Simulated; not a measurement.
All-electron atom: the samarium ion Sm4+ in [Kr] 4d10 4f5 5s2 5p5 (not the ground configuration).

All-electron calculation, non-relativistic Kohn-Sham, PBE, spin-polarised, spherical densities, point nucleus; open shells are filled with parallel spins first (spin-orbit coupling, left out, can overturn this in heavy ions); relativity is left out, which matters for an element this heavy. Program: a radial shooting solver on a logarithmic mesh with Libxc functionals.

Energy parts (hartree):
total: -10034.1616
kinetic: 10031.1695
electron-nucleus: -23702.2145
Hartree: 3862.1888
exchange-correlation: -225.3053

Orbitals (lengths in bohr, moments of r in powers of bohr; <r^-3> diverges for s and p1/2; r(90%) holds 90 % of the orbital's charge):
orbital,occ.,eigenvalue (hartree),r(90%),<r>,<r^-3>
1s up,1,-1620.361,0.0435,0.02448,-
1s down,1,-1620.358,0.0435,0.02448,-
2s up,1,-257.4130,0.160,0.1044,-
2s down,1,-257.4099,0.160,0.1044,-
2p up,3,-244.5328,0.143,0.08859,8085
2p down,3,-244.5296,0.143,0.08859,8085
3s up,1,-57.57017,0.396,0.2707,-
3s down,1,-57.48755,0.395,0.2705,-
3p up,3,-51.88869,0.389,0.2605,1624
3p down,3,-51.81273,0.388,0.2603,1628
3d up,5,-41.30182,0.361,0.2320,275.6
3d down,5,-41.24628,0.360,0.2317,276.2
4s up,1,-12.67602,0.877,0.6116,-
4s down,1,-12.50798,0.877,0.6116,-
4p up,3,-10.48670,0.910,0.6271,356.3
4p down,3,-10.31870,0.911,0.6271,355.6
4d up,5,-6.60390,0.999,0.6664,50.78
4d down,5,-6.43591,1.00,0.6669,50.63
4f up,5,-1.93762,1.41,0.8442,7.485
4f down,0,-1.77655,1.45,0.8605,7.352
5s up,1,-2.95569,2.03,1.426,-
5s down,1,-2.84647,2.06,1.444,-
5p up,3,-2.32713,2.25,1.563,56.70
5p down,2,-2.23215,2.29,1.589,53.78

The highest occupied level is 4f up at -52.725 eV. The density falls to 0.001 e/bohr^3 at r = 3.20 bohr. Summed over all electrons, <r^2> = 32.99 bohr^2, which gives a Langevin (diamagnetic) susceptibility term of -26.1 x 10^-6 cm^3/mol.

The calculation behind this needed 0.27 s on one thread (processor not recorded).
